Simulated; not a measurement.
All-electron atom: Hg27+ in [Kr] 4d10 4f6 5d1 (not the ground configuration).

All-electron calculation, scalar-relativistic Kohn-Sham, PW91, spin-polarised, spherical densities, point nucleus; open shells are filled with parallel spins first (spin-orbit coupling, left out, can overturn this in heavy ions). Program: a radial shooting solver on a logarithmic mesh with Libxc functionals.

Energy parts (eV):
total: -524516.47
kinetic: 590117.33
electron-nucleus: -1258870.44
Hartree: 153400.41
exchange-correlation: -9163.78

Orbitals (lengths in bohr, moments of r in powers of bohr):
orbital  occ.  eigenvalue (eV)      <r>
1s up       1        -84088.20  0.01658
1s down     1        -84088.22  0.01658
2s up       1        -15638.13  0.06991
2s down     1        -15637.56  0.06991
2p up       3        -13605.87  0.06329
2p down     3        -13605.41  0.06328
3s up       1        -4393.248   0.1804
3s down     1        -4386.232   0.1802
3p up       3        -3805.781   0.1818
3p down     3        -3798.629   0.1815
3d up       5        -3189.560   0.1646
3d down     5        -3183.970   0.1644
4s up       1        -1606.413   0.3858
4s down     1        -1595.588   0.3863
4p up       3        -1404.817   0.4056
4p down     3        -1394.475   0.4061
4d up       5        -1170.127   0.4152
4d down     5        -1159.818   0.4161
4f up       6        -918.0442   0.4031
4f down     0        -906.6125   0.4046
5s up       0        -792.6962   0.7270
5s down     0        -785.9385   0.7293
5p up       0        -714.5788   0.7720
5p down     0        -708.2920   0.7739
5d up       1        -619.1073   0.8211
5d down     0        -613.0331   0.8222

The highest occupied level is 5d up at -619.11 eV. The configuration is held as typed, so some empty levels lie below it. Spin moment in Bohr magnetons: 7.

The calculation behind this took 0.32 s on one thread (processor not recorded).
